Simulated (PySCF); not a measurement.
Isomers of C6H6FN.

All values: PBE0/def2-SVPD (PySCF) at GFN2-xTB geometries, gas phase, one conformer each. Core orbitals are frozen in the response; Δα² is half the sum of the squared differences of the principal polarisabilities.

Question: Rank by mean static polarisability, lowest first.
A. `[CH2:1]=[CH:2]/[C:3]([CH3:4])=[C:5](/[F:6])[C:7]#[N:8]` with C1–C2–C3–C4 0°
B. 3-fluoroaniline, `NC1=CC(F)=CC=C1`
C. `[H]/[N:8]=[C:7]1\[C@H:3]([C:2]#[CH:1])[CH2:4][C@@H:5]1[F:6]` with C2–C3–C4–C5 -129°, C3–C4–C5–F6 131°, C4–C5–C7–N8 165°, C2–C3–C7–C5 131°

Answer: C (10.94 Å³), B (11.55 Å³), A (12.34 Å³).

Question: Rank by dipole moment, lowest first.
A. `[H]/[N:8]=[C:7]1\[C@H:3]([C:2]#[CH:1])[CH2:4][C@@H:5]1[F:6]` with C2–C3–C4–C5 -129°, C3–C4–C5–F6 131°, C4–C5–C7–N8 165°, C2–C3–C7–C5 131°
B. `[CH2:1]=[CH:2]/[C:3]([CH3:4])=[C:5](/[F:6])[C:7]#[N:8]` with C1–C2–C3–C4 0°
C. `NC1=CC(F)=CC=C1` (3-fluoroaniline)

Answer: C (2.93 D), A (3.17 D), B (4.36 D).

Question: Rank by HOMO–LUMO gap, highest first.
A. 3-fluoroaniline (`Nc1cccc(F)c1`)
B. `[CH2:1]=[CH:2][c:3]1[cH:4][c:5]([F:6])[cH:7][nH:8]1` with C1–C2–C3–C4 0°
C. `[H]/[N:8]=[C:7]1\[C@H:3]([C:2]#[CH:1])[CH2:4][C@@H:5]1[F:6]` with C2–C3–C4–C5 -129°, C3–C4–C5–F6 131°, C4–C5–C7–N8 165°, C2–C3–C7–C5 131°

Answer: C (6.45 eV), A (5.96 eV), B (5.17 eV).

All values together:

```tsv
SMILES	μ (D)	HOMO (eV)	LUMO (eV)	α (Å³)	Δα (Å³)
Nc1cccc(F)c1	2.93	-6.17	-0.20	11.55	7.28
C=C/C(C)=C(/F)C#N	4.36	-7.35	-2.14	12.34	9.38
C=Cc1cc(F)c[nH]1	3.01	-5.94	-0.78	12.22	9.79
[H]/N=C1\[C@H](C#C)C[C@@H]1F	3.17	-7.48	-1.03	10.94	4.11
```

Conformers: `[CH2:1]=[CH:2]/[C:3]([CH3:4])=[C:5](/[F:6])[C:7]#[N:8]` with C1–C2–C3–C4 0°; `[CH2:1]=[CH:2][c:3]1[cH:4][c:5]([F:6])[cH:7][nH:8]1` with C1–C2–C3–C4 0°; `[H]/[N:8]=[C:7]1\[C@H:3]([C:2]#[CH:1])[CH2:4][C@@H:5]1[F:6]` with C2–C3–C4–C5 -129°, C3–C4–C5–F6 131°, C4–C5–C7–N8 165°, C2–C3–C7–C5 131°.

Run times: 4 timed runs behind this (TDDFT PBE0/def2-SVPD; inputs of 14 atoms) took 25 to 31 s of wall time each, on one thread of various AMD EPYC, Arm Neoverse and Intel Xeon processors. The hosts were shared with other jobs, which can slow a run.
